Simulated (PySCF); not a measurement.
From one molecule to another.

First species: C7H11F.
Z-matrix (Å and degrees, GFN2-xTB geometry), rows numbered from 1:
```
C 
C   1  1.3209
C   2  1.4875  1  124.01
C   3  1.5580  2  118.83  1  -118.06
C   4  1.5184  3  115.49  2   -17.36
C   4  1.5412  3   89.19  2  -133.58
C   6  1.5300  4   89.29  3    12.80
F   7  1.3738  3  114.93  2  -107.08
H   1  1.0766  2  121.99  3   179.81
H   1  1.0778  2  121.79  3    -0.28
H   2  1.0819  1  120.13  3  -179.97
H   3  1.0913  2  110.02  1    10.81
H   4  1.0912  3  113.34  2   109.81
H   5  1.0877  4  110.47  3    65.73
H   5  1.0882  4  109.77  3  -174.67
H   5  1.0869  4  111.05  3   -54.92
H   6  1.0875  4  116.24  3   131.78
H   6  1.0875  4  113.32  3  -100.17
H   7  1.0936  3  114.62  2    16.68
```

Second species: C6H6NS (charge +1).
InChI=1S/C6H6NS/c7-4-6-2-1-3-8-5-6/h1-5,7H/q+1/b7-4+

Levels: PBE0/def2-SVPD for HOMO energy, LUMO energy, HOMO–LUMO gap, static isotropic polarisability and electronic spatial extent ⟨r²⟩ about the centre of nuclear charge; TDDFT PBE0/def2-SVPD for lowest singlet excitation; TDA PBE0/def2-SVPD for lowest triplet excitation (Tamm–Dancoff); GFN2-xTB for rotational constant A and rotational constant C. Geometries: GFN2-xTB. Each structure is a single optimised conformer of the isolated species, non-relativistic unless stated. Electronic properties by PySCF.

Dipoles, sizes and rotational constants follow the conformer. The torsions of the flexible species, by atom-mapped SMILES:
- `[CH2:1]=[CH:2][C@@H:3]1[C@H:4]([CH3:5])[CH2:6][C@H:7]1[F:8]`: C1–C2–C3–C4 -118°
- `[H]/[N:1]=[CH:2]/[c:3]1[cH:4][cH:5][cH:6][s+:7][cH:8]1`: N1–C2–C3–C4 0°

Values for the first species:

| Property | Result |
| --- | --- |
| HOMO energy | -7.48 eV |
| LUMO energy | 0.08 eV |
| HOMO–LUMO gap | 7.56 eV |
| Lowest singlet excitation | 7.01 eV |
| Lowest triplet excitation (Tamm–Dancoff) | 4.37 eV |
| Static isotropic polarisability | 82.1 au |
| Electronic spatial extent ⟨r²⟩ about the centre of nuclear charge | 1062 bohr² |
| Rotational constant A | 2.378 GHz |
| Rotational constant C | 1.155 GHz |

(1) Estimate the same properties for the second species, and the change in each.

Results:

(1) 
```tsv
property	first	second	second less first
HOMO energy	-7.48 eV	-12.09 eV	-4.61 eV
LUMO energy	0.08 eV	-7.90 eV	-7.98 eV
HOMO–LUMO gap	7.56 eV	4.19 eV	-3.37 eV
lowest singlet excitation	7.01 eV	3.13 eV	-3.88 eV
lowest triplet excitation (Tamm–Dancoff)	4.37 eV	2.94 eV	-1.43 eV
static isotropic polarisability	82.1 au	87.9 au	+5.8 au
electronic spatial extent ⟨r²⟩ about the centre of nuclear charge	1062 bohr²	1114 bohr²	+52 bohr²
rotational constant A	2.378 GHz	4.105 GHz	+1.727 GHz
rotational constant C	1.155 GHz	0.968 GHz	-0.187 GHz
```

On the first: The polarisability is 12.16 Å³ as a volume (1 au = 0.148185 Å³), or 1.32 au for each of the 62 electrons. S1 lies 0.55 eV below the HOMO–LUMO gap; its leading configuration is HOMO→LUMO, weight 0.79.

On the second: The 6 singlets span 3.13 to 5.88 eV, and their oscillator strengths add up to 0.44. S1 lies 1.06 eV below the HOMO–LUMO gap; its leading configuration is HOMO→LUMO, weight 0.98.

Timing: of two timed runs behind this (TDDFT PBE0/def2-SVPD; inputs of 14 to 19 atoms), the shorter needed 29 s of wall time and the longer 51 s, on one thread of Arm Neoverse V1. The hosts were shared with other jobs, which can slow a run.
